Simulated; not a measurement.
Reactions of H₄Se₂Si (`[SeH][SiH2][SeH]`).

Program: an electronic-structure code. Geometries: PBE0-D4/def2-TZVP. ΔE: electronic, gas phase. CBS: MP2 limit from def2 TZ/QZ plus the TZ coupled-cluster correction, frozen cores. This one scheme is used for every species. DFT in def2-TZVPP. For Br, Se outer-core shells are correlated without core-valence functions, which leaves a few kJ/mol of doubt a bond. Scalar relativity is left out up to krypton. Each species was taken in one conformer, which may not be the lowest. Close contacts that the SMILES don't draw, and that count in the energies: Se···Al 2.70 Å in `[AlH2][CH2][SiH2][SeH]`.

```tsv
reaction	HF/CBS(def2) (kcal/mol)	B2PLYP (kcal/mol)	CCSD(T)/CBS(def2) (kcal/mol)
`[SeH][SiH2][SeH]` + HBr → `[SeH][SiH2]Br` + H₂Se	-8.9	-7.2	-6.8
`[SeH][SiH2][SeH]` + `N=CC1(F)C[SiH2]1` → `FC1([SeH])C[SiH2]1` + `N=C[SiH2][SeH]`	28.1	26.5	26.3
`[SeH][SiH2][SeH]` + CH₃NH₂ → `[SiH3][SeH]` + `NC[SeH]`	26.1	25.9	26.8
`[SeH][SiH2][SeH]` + `NP(O)O` → `OP(O)[SeH]` + `N[SiH2][SeH]`	5.1	2.7	4.1
`[SeH][SiH2][SeH]` + `F[SiH2][CH2][AlH2]` → `[AlH2][CH2][SiH2][SeH]` + `F[SiH2][SeH]`	-1.9	-5.7	-7.4
`[SeH][SiH2][SeH]` + `C=CCN` → `C=CC(N)[SeH]` + `[SiH3][SeH]`	24.5	22.4	22.7
`[SeH][SiH2][SeH]` + `CBN` → `NB[SiH2][SeH]` + `C[SeH]`	31.6	30.7	31.2
`[SeH][SiH2][SeH]` + H₂Se → `[SeH][SeH]` + `[SiH3][SeH]`	13.3	14.6	16.6
`[SeH][SiH2][SeH]` + `[CH3][AlH2]` → `[AlH2][CH2][SiH2][SeH]` + H₂Se	8.8	5.2	3.2
`[SeH][SiH2][SeH]` + H₂ → H₂Se + `[SiH3][SeH]`	4.8	9.6	11.8
```

Largest T1 diagnostic: 0.013, for `N=CC1(F)C[SiH2]1`.

Wall times of runs on species here (2 to 12 atoms): PBE0-D4/def2-TZVPP single point (24 runs), 0.05 to 4.9 s each; PBE0-D4/def2-TZVP relaxation (24 runs), 0.15 to 93 s each; CCSD(T)/def2-TZVPP single point (24 runs), 0.1 s to 4.7 min each; PBE0-D4/def2-TZVP vibrational analysis (20 runs), 0.15 s to 3.4 min each. They ran on 2 to 4 threads of various AMD EPYC, Arm Neoverse and Intel Xeon processors (where recorded). Some hosts were shared, and the program was a development build.
